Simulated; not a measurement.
The tungsten ion W54+, 20 electrons, occupied as [Ar] 3d2.

All-electron calculation, Dirac Kohn-Sham, LDA (Slater exchange, VWN5 correlation), spin-unpolarised, spherical densities, finite nucleus; open shells fill j = l - 1/2 first; Fermi nuclear charge, rms radius 5.3658 fm. Program: a radial shooting solver on a logarithmic mesh with Libxc functionals.

Energy parts (Ry):
total: -26669.0508
kinetic: 30643.5782
electron-nucleus: -60385.0371
Hartree: 3433.2340
exchange-correlation: -360.8259

Orbitals (lengths in bohr, moments of r in powers of bohr; <r^-3> diverges for s and p1/2; r(max) is where P^2 peaks):
orbital  occ.  eigenvalue (Ry)       <r^4>  <r^-3>   r(max)      <r>
1s1/2       2        -5368.479   5.832e-07       -  0.01147  0.01836
2s1/2       2        -1146.092  0.00008405       -  0.06572  0.07646
2p1/2       2        -1110.442  0.00005038       -  0.04881  0.06321
2p3/2       4        -1009.812  0.00007265   16560  0.05558  0.07098
3s1/2       2        -436.9823    0.002474       -   0.1790   0.1892
3p1/2       2        -423.0024    0.002097       -   0.1666   0.1781
3p3/2       4        -397.7436    0.002671    4382   0.1791   0.1903
3d3/2       2        -377.2514    0.001617   777.0   0.1378   0.1637
3d5/2       0        -371.4125    0.001741   662.3   0.1412   0.1675

The highest occupied level is 3d3/2 at -5132.8 eV. Summed over all electrons, <r^2> = 0.4346 bohr^2, which gives a Langevin (diamagnetic) susceptibility term of -0.344 x 10^-6 cm^3/mol.

The calculation behind this needed 0.09 s (wall time) on one thread (processor not recorded).
